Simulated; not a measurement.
Reactions of CH₈AlFSi₂, SMILES `F[CH]([SiH3])[AlH][SiH3]`.

Isolated molecules relaxed with PBE0-D4/def2-TZVP; ΔE leaves out vibrations. CCSD(T)/CBS adds triple-zeta CCSD(T) − MP2 to the extrapolated MP2 energy (def2 sets, frozen cores). This one scheme is used for every species. Functionals use def2-TZVPP. B3LYP here is the variant with VWN-RPA as its local correlation; programs differ in this. Elements past krypton have def2 core potentials. For Br, Ge, In outer-core shells are correlated without core-valence functions, which leaves a few kJ/mol of doubt a bond. Scalar relativity is left out up to krypton. Each species was taken in one conformer, which may not be the lowest. Close contacts that the SMILES don't draw, and that count in the energies: Al···F 1.99 Å in `F[CH](F)[AlH][SiH3]`; H···Al 2.01 Å in `[AlH2][S][AlH][SiH3]`.

```json
{"reaction": "`F[CH]([SiH3])[AlH][SiH3]` + H–F → `F[CH](F)[AlH][SiH3]` + SiH₄", "B3LYP-D4 (kJ/mol)": "44", "ωB97X-V (kJ/mol)": "39", "CCSD(T)/CBS(def2) (kJ/mol)": "56"}
{"reaction": "`F[CH]([SiH3])[AlH][SiH3]` + `C=N` → `C=[N][AlH][SiH3]` + `FC[SiH3]`", "B3LYP-D4 (kJ/mol)": "-97", "ωB97X-V (kJ/mol)": "-92", "CCSD(T)/CBS(def2) (kJ/mol)": "-91"}
{"reaction": "`F[CH]([SiH3])[AlH][SiH3]` + HBr → `[SiH3][AlH][Br]` + `FC[SiH3]`", "B3LYP-D4 (kJ/mol)": "-174", "ωB97X-V (kJ/mol)": "-178", "CCSD(T)/CBS(def2) (kJ/mol)": "-180"}
{"reaction": "`F[CH]([SiH3])[AlH][SiH3]` + `[CH3][In]([F])[F]` → `[CH3][In]([F])[SiH3]` + `[F][AlH][CH](F)[SiH3]`", "B3LYP-D4 (kJ/mol)": "-157", "ωB97X-V (kJ/mol)": "-151", "CCSD(T)/CBS(def2) (kJ/mol)": "-157"}
{"reaction": "`F[CH]([SiH3])[AlH][SiH3]` + `O[Si](O)(Cl)Cl` → `O[Si](Cl)(Cl)O[SiH3]` + `F[CH]([AlH2])[SiH3]`", "B3LYP-D4 (kJ/mol)": "-100", "ωB97X-V (kJ/mol)": "-96", "CCSD(T)/CBS(def2) (kJ/mol)": "-97"}
{"reaction": "`F[CH]([SiH3])[AlH][SiH3]` + `[OH][Ge][OH]` → `[OH][Ge][O][SiH3]` + `F[CH]([AlH2])[SiH3]`", "B3LYP-D4 (kJ/mol)": "-99", "ωB97X-V (kJ/mol)": "-97", "CCSD(T)/CBS(def2) (kJ/mol)": "-98"}
{"reaction": "`F[CH]([SiH3])[AlH][SiH3]` + `N[SiH2]O[SiH3]` → `[SiH3]N[SiH2]O[SiH3]` + `F[CH]([AlH2])[SiH3]`", "B3LYP-D4 (kJ/mol)": "-47", "ωB97X-V (kJ/mol)": "-46", "CCSD(T)/CBS(def2) (kJ/mol)": "-47"}
{"reaction": "`F[CH]([SiH3])[AlH][SiH3]` + `COB(C)O` → `COB(C)O[SiH3]` + `F[CH2][AlH][SiH3]`", "B3LYP-D4 (kJ/mol)": "-96", "ωB97X-V (kJ/mol)": "-94", "CCSD(T)/CBS(def2) (kJ/mol)": "-95"}
{"reaction": "`F[CH]([SiH3])[AlH][SiH3]` + `NC(O)O` → `NC(O)O[SiH3]` + `F[CH2][AlH][SiH3]`", "B3LYP-D4 (kJ/mol)": "-91", "ωB97X-V (kJ/mol)": "-90", "CCSD(T)/CBS(def2) (kJ/mol)": "-89"}
{"reaction": "`F[CH]([SiH3])[AlH][SiH3]` + `[AlH2][SH]` → `[AlH2][S][AlH][SiH3]` + `FC[SiH3]`", "B3LYP-D4 (kJ/mol)": "-131", "ωB97X-V (kJ/mol)": "-136", "CCSD(T)/CBS(def2) (kJ/mol)": "-141"}
```

Largest T1 diagnostic: 0.016, for `[CH3][In]([F])[F]`.

Wall-clock times of runs on species here (2 to 15 atoms): PBE0-D4/def2-TZVPP single point (26 runs), 0.15 to 17 s each on 2 to 4 threads, plus one NVIDIA H100 GPU for 3 of the runs; B3LYP-D4/def2-TZVPP single point (26 runs), 0.25 to 20 s each on 2 to 4 threads, plus one NVIDIA H100 GPU for 3 of the runs; wB97X-V/def2-TZVPP single point (26 runs), 0.4 to 20 s each on 2 to 4 threads, plus one NVIDIA H100 GPU for 3 of the runs; PBE0-D4/def2-TZVP relaxation (26 runs), 0.76 s to 4 min each on 2 to 4 threads, plus one NVIDIA H100 GPU for 3 of the runs; CCSD(T)/def2-TZVPP single point (26 runs), 0.25 s to 10 min each on 2 to 4 threads, plus one NVIDIA H100 GPU for 3 of the runs; PBE0-D4/def2-TZVP vibrational analysis (19 runs), 1.2 s to 4.4 min each on 2 to 4 threads. They ran on various AMD EPYC, Arm Neoverse and Intel Xeon processors (where recorded). Some hosts and some GPUs were shared, and the program was a development build.
